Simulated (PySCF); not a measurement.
**A series of derivatives of BP**

Parent skeleton `[BH2:1][PH2:2]`; one hydrogen on atom 1 is replaced by X. Hydrogens on one atom are averaged.

[PySCF: GIAO PBE0/pcSseg-1 shieldings; PBE0-D3(BJ)/def2-SVP geometry; no solvent model; no relativistic terms; equivalent nuclei averaged; a single conformation]

References, each an isolated molecule treated in the same way: ¹¹B (σref 100.73) against BF3·OEt2; ³¹P (σref 310.13) vs H3PO4; ¹H (σref 31.27) against TMS.

Parent (X = H): B1 87.4, P2 -145.8, H(B1) 8.46, H(P2) 3.91 ppm. Effects are Δδ = δ(X) − δ(H), positive for deshielding.

Q: Order these by the shift of B1, most shielded first.
A. X = Cl
B. X = OSiH3
C. X = SSiH3
D. X = CH3
E. X = OCH3
F. X = propynyl

A: E (-30.9 ppm), B (-27.8 ppm), F (-15.6 ppm), C (-9.1 ppm), A (-3.4 ppm), D (+4.9 ppm).

Q: Order these by the shift of H(P2), most shielded first.
A. X = OGeH3
B. X = Cl
C. X = SSiH3
D. X = OCHF2

A: A (-1.59 ppm), D (-1.39 ppm), C (-0.74 ppm), B (-0.59 ppm).

Q: Order these by the shift of P2, most shielded first.
A. X = OCH3
B. X = OCHF2
C. X = propynyl
D. X = vinyl
E. X = Cl
F. X = SSiH3

A: A (-88.3 ppm), B (-74.6 ppm), F (-46.3 ppm), D (-34.2 ppm), E (-25.2 ppm), C (-7.8 ppm).

Experimental scales use liquid or dissolved standards, which lie at an offset from isolated H3PO4.

Run times: 10 timed runs behind this (PBE0/pcSseg-1 NMR shielding; inputs of 6 to 11 atoms) took 2.1 to 17 s of wall time each (median 6.5 s), on one thread (processor not recorded).
